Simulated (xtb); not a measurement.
C4H10O, charge -1, doublet, at the geometry of the source list (a state made from the parent by changing its charge; the spin is typed, not shown lowest). The molecule is diethyl ether, which doesn't bind the extra electron: GFN1-xTB puts it in levels above zero energy, spread over two close-lying orbitals by the electronic temperature. Only the small atom-centred basis holds it on the molecule, so the energy and charges describe this model state, not a stable anion.

Here is a job for xtb.
```
$ xtb mol.xyz --gfn 1 --chrg -1 --uhf 1 --json

# file mol.xyz
15

C      2.33990000     0.29140000    -0.07890000
C      0.85370000     0.58230000     0.05270000
O      0.20670000    -0.58960000     0.50070000
C     -1.18120000    -0.45810000     0.70320000
C     -1.99870000    -0.47500000    -0.58790000
H      2.74080000    -0.02680000     0.87880000
H      2.49490000    -0.50500000    -0.80050000
H      2.86400000     1.18340000    -0.41010000
H      0.68380000     1.39660000     0.77700000
H      0.44960000     0.90350000    -0.91850000
H     -1.39240000     0.46320000     1.26820000
H     -1.45480000    -1.31780000     1.32140000
H     -3.05810000    -0.48750000    -0.34760000
H     -1.75520000    -1.36380000    -1.16360000
H     -1.79300000     0.40310000    -1.19500000
```

Task: Estimate the total energy that xtb 6.7.1 with GFN1-xTB returns for this input.

Result: -18.5901 Eh

Task: What are the computed Mulliken partial charges in atom order (GFN1-xTB)?

Result: C1 -0.06, C2 0.22, O3 -0.48, C4 0.22, C5 -0.07, H6 -0.09, H7 -0.09, H8 -0.12, H9 -0.05, H10 -0.06, H11 -0.09, H12 -0.06, H13 -0.10, H14 -0.07, H15 -0.10
